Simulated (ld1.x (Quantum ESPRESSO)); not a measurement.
Building the ultrasoft potential for tungsten (PBE, scalar-relativistic).

Input for ld1.x (Quantum ESPRESSO) 7.5:

```
&input
   title='W', zed=74., rel=1, dft='PBE', iswitch=3,
   config='[Xe] 4f14 5d4 6s1.5 6p0',
   nld=4, rlderiv=2.75, eminld=-8.0, emaxld=5.0, deld=0.04
 /
 &inputp
   pseudotype=3, tm=.true., lloc=-1, rcloc=1.70,
   nlcc=.false.,
   which_augfun='PSQ', rmatch_augfun_nc=.true.,
   file_pseudopw='W.UPF', file_wfcaegen='ae.wfc', file_wfcncgen='nc.wfc', file_beta='beta', file_chi='chi', file_wfcusgen='us.wfc'
 /
8
5S  1  0   2.00   0.00  0.40  0.45  0.0
6S  2  0   1.50   0.00  0.40  0.45  0.0
5P  2  1   6.00   0.00  1.65  1.75  0.0
6P  3  1   0.00   0.00  1.65  1.75  0.0
5D  3  2   4.00   0.00  2.00  2.55  0.0
5D  3  2   0.00  -0.10  2.00  2.55  0.0
4F  4  3  14.00   0.00  0.65  0.75  0.0
4F  4  3   0.00  -2.25  0.65  0.75  0.0
 &test
   configts(1)='4f14 5s2 5p6 5d4 6s1.5 6p0'
 /
```

Command:

```bash
ld1.x < W.in > W.out
```

Resulting log (shortened: banner, matrices, multipoles, cross overlaps and the repeated all-electron block are left out):

```
[... start of the log left out ...]
     --------------------- Generating US pseudopotential ---------------------

      Generating local potential from pseudized AE potential:
      Matching radius rcloc =   1.7000

      Local pseudo, rcloc= 1.684 Estimated cut-off energy=     8.76 Ry
      Wfc-us  5S rcutus= 0.448  Estimated cut-off energy=   292.83 Ry
      Wfc-us  6S rcutus= 0.448  Estimated cut-off energy=   303.77 Ry
      Wfc-us  5P rcutus= 1.770  Estimated cut-off energy=    26.78 Ry
      Wfc-us  6P rcutus= 1.770  Estimated cut-off energy=    47.39 Ry
      Wfc-us  5D rcutus= 2.575  Estimated cut-off energy=    17.59 Ry
      Wfc-us  5D rcutus= 2.575  Estimated cut-off energy=    22.08 Ry
      Wfc-us  4F rcutus= 0.756  Estimated cut-off energy=   275.53 Ry
      Wfc-us  4F rcutus= 0.756  Estimated cut-off energy=   278.05 Ry

     Q pseudized with Bessel functions
     Expected ecutrho=    1919.6104 due to l1=  0   l2=  3

       Warning: n=1, l=0 expected 0 nodes, found 1
       Setting wfc to zero for this iteration
       (This warning will only be printed once per wavefunction)

       Zero norm: self consistency problem; state:  2 (l=  0, j=0.0)

       Warning: n=2, l=0 expected 1 nodes, found 2
       Setting wfc to zero for this iteration
       (This warning will only be printed once per wavefunction)

       Zero norm: self consistency problem; state:  5 (l=  0, j=0.0)

 %%%%%%%%%%%%%%%%%%%%%%%%%%%%%%%%%%%%%%%%%%%%%%%%%%%%%%%%%%%%%%%%%%%%%%%%%%%%%%
     Error in routine chargeps (1):
     negative rho
 %%%%%%%%%%%%%%%%%%%%%%%%%%%%%%%%%%%%%%%%%%%%%%%%%%%%%%%%%%%%%%%%%%%%%%%%%%%%%%

     stopping ...
```

The run stopped because the pseudo-density turned negative during the self-consistent test, most likely because a state had been found with a wrong node count and its wave set to zero before.

The run took about 0.16 s on one core of a shared server CPU.
